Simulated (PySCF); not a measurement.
Isomers of C6H10ClFSi.

All values: PBE0/pcSseg-1 (PySCF) at GFN2-xTB geometries, gas phase, one conformer each.

Question: Rank by HOMO–LUMO gap, lowest first.
A. `[CH3:1][C:2]1=[CH:3][SiH2:4][C@@H:5]1[CH2:6][C@H:7]([F:8])[Cl:9]` with Si4–C5–C6–C7 77°, C5–C6–C7–F8 -66°
B. `[CH3:1][C:2]1=[CH:3][SiH2:4][C@@H:5]([F:6])[C@H:7]([Cl:8])[CH2:9]1` with C2–C3–Si4–C5 0°, C3–Si4–C5–F6 -91°, Si4–C5–C7–Cl8 62°, C5–C7–C9–C2 64°
C. `[CH3:1][C:2]([CH3:3])=[CH:4][SiH2:5]/[C:6]([F:7])=[CH:8]/[Cl:9]` with C2–C4–Si5–C6 68°, C4–Si5–C6–F7 -174°
D. `[F:1][CH2:2][C@@H:3]1[CH:4]=[CH:5][CH2:6][CH2:7][Si@@H:8]1[Cl:9]` with F1–C2–C3–C4 -65°, C2–C3–C4–C5 -130°, C4–C5–C6–C7 -27°, C5–C6–C7–Si8 52°, C6–C7–Si8–Cl9 66°
E. `[CH:1]#[C:2][CH2:3][C@@:4]([F:5])([CH2:6][Cl:7])[SiH2:8][CH3:9]` with C2–C3–C4–F5 -58°, C3–C4–C6–Cl7 77°, C3–C4–Si8–C9 -171°

Answer: C (6.62 eV), B (7.11 eV), A (7.41 eV), D (7.62 eV), E (8.39 eV).

Question: Rank by the highest Hirshfeld charge on any atom, lowest value first.
A. `[F:1][CH2:2][C@@H:3]1[CH:4]=[CH:5][CH2:6][CH2:7][Si@@H:8]1[Cl:9]` with F1–C2–C3–C4 -65°, C2–C3–C4–C5 -130°, C4–C5–C6–C7 -27°, C5–C6–C7–Si8 52°, C6–C7–Si8–Cl9 66°
B. `[CH3:1][C:2]1=[CH:3][SiH2:4][C@@H:5]1[CH2:6][C@H:7]([F:8])[Cl:9]` with Si4–C5–C6–C7 77°, C5–C6–C7–F8 -66°
C. `[CH3:1][C:2]1=[CH:3][SiH2:4][C@@H:5]([F:6])[C@H:7]([Cl:8])[CH2:9]1` with C2–C3–Si4–C5 0°, C3–Si4–C5–F6 -91°, Si4–C5–C7–Cl8 62°, C5–C7–C9–C2 64°

Answer: C (+0.309 e), B (+0.326 e), A (+0.374 e).

All values together:

```tsv
SMILES	μ (D)	HOMO (eV)	LUMO (eV)	lowest IAO charge (e)	highest IAO charge (e)	lowest Hirshfeld charge (e)	highest Hirshfeld charge (e)
C#CC[C@@](F)(CCl)[SiH2]C	0.58	-7.95	0.45	-0.715 (C)	+0.741 (Si)	-0.211 (C)	+0.318 (Si)
FC[C@@H]1C=CCC[Si@@H]1Cl	2.18	-7.33	0.29	-0.547 (C)	+0.924 (Si)	-0.160 (C)	+0.374 (Si)
CC1=C[SiH2][C@@H]1C[C@H](F)Cl	2.60	-7.46	-0.05	-0.451 (C)	+0.737 (Si)	-0.161 (C)	+0.326 (Si)
CC1=C[SiH2][C@@H](F)[C@H](Cl)C1	1.37	-7.37	-0.27	-0.470 (C)	+0.739 (Si)	-0.168 (C)	+0.309 (Si)
CC(C)=C[SiH2]/C(F)=C/Cl	3.79	-7.28	-0.66	-0.487 (C)	+0.740 (Si)	-0.163 (C)	+0.332 (Si)
CC1=C[SiH2][C@](F)(CCl)C1	3.42	-7.50	-0.20	-0.470 (C)	+0.732 (Si)	-0.166 (C)	+0.304 (Si)
```

Conformers: `[CH:1]#[C:2][CH2:3][C@@:4]([F:5])([CH2:6][Cl:7])[SiH2:8][CH3:9]` with C2–C3–C4–F5 -58°, C3–C4–C6–Cl7 77°, C3–C4–Si8–C9 -171°; `[F:1][CH2:2][C@@H:3]1[CH:4]=[CH:5][CH2:6][CH2:7][Si@@H:8]1[Cl:9]` with F1–C2–C3–C4 -65°, C2–C3–C4–C5 -130°, C4–C5–C6–C7 -27°, C5–C6–C7–Si8 52°, C6–C7–Si8–Cl9 66°; `[CH3:1][C:2]1=[CH:3][SiH2:4][C@@H:5]1[CH2:6][C@H:7]([F:8])[Cl:9]` with Si4–C5–C6–C7 77°, C5–C6–C7–F8 -66°; `[CH3:1][C:2]1=[CH:3][SiH2:4][C@@H:5]([F:6])[C@H:7]([Cl:8])[CH2:9]1` with C2–C3–Si4–C5 0°, C3–Si4–C5–F6 -91°, Si4–C5–C7–Cl8 62°, C5–C7–C9–C2 64°; `[CH3:1][C:2]([CH3:3])=[CH:4][SiH2:5]/[C:6]([F:7])=[CH:8]/[Cl:9]` with C2–C4–Si5–C6 68°, C4–Si5–C6–F7 -174°; `[CH3:1][C:2]1=[CH:3][SiH2:4][C@:5]([F:6])([CH2:7][Cl:8])[CH2:9]1` with Si4–C5–C7–Cl8 45°, C2–C3–Si4–C5 -8°, C3–Si4–C5–F6 -100°, Si4–C5–C9–C2 -17°, C1–C2–C9–C5 -169°.

Time and hardware: 6 timed runs behind this (PBE0/pcSseg-1 NMR shielding; inputs of 19 atoms) took 45 s to 2.3 min of wall time each (median 57 s), on one thread of various Arm Neoverse and Intel Xeon processors. The hosts were shared, so the times are rough.
